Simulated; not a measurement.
Species: the neptunium ion Np64+. Configuration: [Ar] 3d10 4s1 (the NIST ground configuration).

All-electron calculation, scalar-relativistic Kohn-Sham, BLYP, spin-polarised, spherical densities, finite nucleus; open shells are filled with parallel spins first (spin-orbit coupling, left out, can overturn this in heavy ions); Fermi nuclear charge, rms radius 5.7436 fm. Program: a radial shooting solver on a logarithmic mesh with Libxc functionals.

Energy parts (eV):
total: -683739.20
kinetic: 821985.57
electron-nucleus: -1600088.25
Hartree: 103203.79
exchange-correlation: -8840.30

Orbitals (lengths in bohr, moments of r in powers of bohr):
orbital  occ.  eigenvalue (eV)  <1/r>      <r>
1s up       1        -123131.2  125.0  0.01344
1s down     1        -123129.2  125.0  0.01344
2s up       1        -26363.72  29.55  0.05627
2s down     1        -26362.50  29.55  0.05627
2p up       3        -22532.89  24.55  0.05252
2p down     3        -22531.72  24.55  0.05252
3s up       1        -9458.011  11.11   0.1428
3s down     1        -9455.981  11.11   0.1427
3p up       3        -8382.313  9.715   0.1461
3p down     3        -8380.100  9.718   0.1460
3d up       5        -7508.297  9.003   0.1321
3d down     5        -7506.367  9.005   0.1320
4s up       1        -4733.256  5.509   0.2798
4s down     0        -4723.457  5.505   0.2801
4p up       0        -4323.802  4.981   0.2912
4p down     0        -4314.782  4.971   0.2918
5s up       0        -2837.697  3.298   0.4632

The highest occupied level is 4s up at -4733.3 eV. The spin density at the nucleus is 41336 e/bohr^3 (1s 113, 2s 33, 3s -27, 4s 41217). The electron density at the nucleus is 7.447e+06 e/bohr^3 (large components only). Summed over all electrons, <r^2> = 0.5137 bohr^2, which gives a Langevin (diamagnetic) susceptibility term of -0.407 x 10^-6 cm^3/mol. Spin moment in Bohr magnetons: 1. For comparison, the ionisation energy in NIST's Atomic Spectra Database is 4744 eV (theoretical). In exact Kohn-Sham theory the highest level is minus the ionisation energy; the functional's error, spin-orbit coupling or QED terms that a run lacks, the filling of open shells and the uncertainty of a tabulated value can all part the two. The density falls to 0.001 e/bohr^3 at r = 0.66 bohr.

Timing: the run behind this took 0.21 s (wall time) on one thread (processor not recorded).
